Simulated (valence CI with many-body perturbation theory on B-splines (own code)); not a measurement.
# Level structure of Mt V

Calculated by configuration interaction combined with many-body perturbation theory (CI+MBPT): five valence electrons over a frozen Dirac-Fock core [Rn] 5f14, a basis of 7 s, 7 p, 8 d, 6 f, 4 g, 1 h functions for each j, with the one-electron correlation potential Σ1, the two-electron term Σ2, the three-electron term Σ3, Breit, model QED; selected CI, second order for the rest (own B-spline code, finite nucleus).

No measured spectrum was set against this ion. As an estimate, terms of the open shell hold to 2 to 4 % of their energy, and close levels can change places; different configurations can be misplaced against each other by 1,000 to 8,000 cm⁻¹. Among the levels kept, up to 2000 cm⁻¹ of a level comes from second order outside the variational space, and about a tenth of that is noise between levels of different J, which matters for small intervals.

Levels 91 to 135 of 210, with energies above the lowest level, (6d3/2^4 6d5/2) J=5/2. "Leading %" is the weight of the configuration and term that name the level; weights of strongly mixed levels are sums over their largest components and can fall short. In the jj column 3d3/2^4 stands for four electrons in 3d with j = 3/2.

```
No.  Configuration  Term     J  E (cm⁻¹)  Leading %                    Leading jj    Second component
 91         6d4 7p   6F°   3/2     97190         42    6d3/2^3 6d5/2 7p1/2 (87 %)     29 % 6d4 7p 4D°
 92            6d5    2D   3/2     97908         25          6d3/2 6d5/2^4 (30 %)      19 % 6d4 7s 4F
 93         6d4 7s    4P   1/2     97933         25     6d3/2^2 6d5/2^2 7s (38 %)      25 % 6d4 7s 2P
 94         6d4 7s    2G   7/2     98311         28       6d3/2 6d5/2^3 7s (56 %)     17 % 6d3 7s2 2G
 95         6d4 7s    4P   3/2     98849         32       6d3/2 6d5/2^3 7s (36 %)         19 % 6d5 2D
 96         6d4 7s    2F   5/2     99499         25       6d3/2 6d5/2^3 7s (49 %)      22 % 6d4 7s 2D
 97         6d4 7s    4F   5/2    101000         25       6d3/2 6d5/2^3 7s (45 %)      14 % 6d4 7s 2F
 98         6d4 7s    2G   9/2    102770         56       6d3/2 6d5/2^3 7s (50 %)     25 % 6d3 7s2 4F
 99         6d4 7s    2S   1/2    103630         43       6d3/2 6d5/2^3 7s (48 %)      31 % 6d4 7s 4P
100         6d4 7s    2D   3/2    103680         28       6d3/2 6d5/2^3 7s (27 %)      23 % 6d4 7s 2P
101         6d4 7p   6F°   5/2    103930         29    6d3/2^3 6d5/2 7p1/2 (74 %)      9 % 6d4 7p 4G°
102        6d3 7s2    4F   7/2    105310         17       6d3/2 6d5/2^3 7s (35 %)      16 % 6d4 7s 2F
103         6d4 7p   4P°   3/2    106260         29    6d3/2^3 6d5/2 7p1/2 (64 %)     28 % 6d4 7p 6D°
104         6d4 7p   4F°   7/2    106400         19    6d3/2^3 6d5/2 7p1/2 (79 %)     12 % 6d4 7p 6F°
105         6d4 7p   2G°   9/2    106470         21    6d3/2^3 6d5/2 7p1/2 (88 %)     12 % 6d4 7p 4I°
106        6d3 7s2    2H   9/2    106590         30     6d3/2 6d5/2^2 7s^2 (50 %)     24 % 6d3 7s2 4F
107        6d3 7s2    4P   5/2    107700         52     6d3/2^2 6d5/2 7s^2 (35 %)      12 % 6d4 7s 4P
108         6d4 7s    2G   9/2    109130         34             6d5/2^4 7s (65 %)      29 % 6d4 7s 4F
109         6d4 7s    2P   3/2    110490         45       6d3/2 6d5/2^3 7s (35 %)     13 % 6d3 7s2 2D
110         6d4 7s    2F   5/2    110800         42       6d3/2 6d5/2^3 7s (52 %)      33 % 6d4 7s 2D
111        6d3 7s2    4P   1/2    111360         35     6d3/2 6d5/2^2 7s^2 (59 %)     25 % 6d3 7s2 2P
112      6d3 7s 7p   6G°   3/2    111570         47       6d3/2^3 7s 7p1/2 (78 %)  29 % 6d3 7s 7p 4F°
113         6d4 7s    2G   7/2    111830         30             6d5/2^4 7s (38 %)     20 % 6d3 7s2 2G
114         6d4 7p   4D°   7/2    112750         20    6d3/2^3 6d5/2 7p1/2 (82 %)     18 % 6d4 7p 2F°
115         6d4 7p   4D°   5/2    113450         17    6d3/2^3 6d5/2 7p1/2 (64 %)     14 % 6d4 7p 6P°
116        6d3 7s2    2H  11/2    113940         91     6d3/2 6d5/2^2 7s^2 (91 %)                    
117         6d4 7s    2F   7/2    115540         54       6d3/2 6d5/2^3 7s (54 %)      15 % 6d4 7s 2G
118         6d4 7s    2D   3/2    117150         29     6d3/2 6d5/2^2 7s^2 (48 %)     22 % 6d3 7s2 4P
119      6d3 7s 7p   6G°   5/2    118410         26       6d3/2^3 7s 7p1/2 (64 %)  18 % 6d3 7s 7p 4F°
120         6d4 7p   6F°   3/2    119130         14  6d3/2^2 6d5/2^2 7p1/2 (65 %)      9 % 6d4 7p 2D°
121         6d4 7p   6F°   1/2    120280         41  6d3/2^2 6d5/2^2 7p1/2 (81 %)     23 % 6d4 7p 4D°
122         6d4 7p   6F°   5/2    120460         25  6d3/2^2 6d5/2^2 7p1/2 (73 %)     15 % 6d4 7p 4G°
123        6d3 7s2    2F   5/2    120680         41     6d3/2 6d5/2^2 7s^2 (45 %)     16 % 6d3 7s2 2D
124         6d4 7s    2D   3/2    121520         58             6d5/2^4 7s (38 %)       7 % 6d4 7s 4F
125         6d4 7s    2P   1/2    121950         30       6d3/2 6d5/2^3 7s (30 %)      23 % 6d4 7s 2S
126         6d4 7p   4H°   7/2    122510         25  6d3/2^2 6d5/2^2 7p1/2 (81 %)     14 % 6d4 7p 6F°
127         6d4 7p   4I°   9/2    124020         30  6d3/2^2 6d5/2^2 7p1/2 (89 %)     13 % 6d4 7p 4F°
128      6d3 7s 7p   4D°   3/2    124140         18       6d3/2^3 7s 7p1/2 (45 %)  15 % 6d3 7s 7p 6F°
129      6d3 7s 7p   4D°   1/2    124250         33       6d3/2^3 7s 7p1/2 (68 %)  30 % 6d3 7s 7p 6F°
130        6d3 7s2    2D   5/2    124450         49     6d3/2 6d5/2^2 7s^2 (42 %)      22 % 6d4 7s 2D
131         6d4 7p   4H°   7/2    127010         23  6d3/2^2 6d5/2^2 7p1/2 (83 %)     13 % 6d4 7p 6P°
132         6d4 7s    2D   5/2    127090         30       6d3/2 6d5/2^3 7s (36 %)     15 % 6d3 7s2 2F
133         6d4 7p   4D°   3/2    127120         31  6d3/2^2 6d5/2^2 7p1/2 (51 %)     11 % 6d4 7p 4F°
134        6d3 7s2    2F   7/2    128060         55     6d3/2 6d5/2^2 7s^2 (60 %)      16 % 6d4 7s 2F
135         6d4 7p   4I°  11/2    128420         31  6d3/2^2 6d5/2^2 7p1/2 (93 %)     27 % 6d4 7p 4H°
```

Where two levels of one J and parity lie close, their mixing, g and order are uncertain.

The calculation behind this took 15 min of wall time on one thread of Arm Neoverse V1. The host was shared with other jobs, which can slow a run.
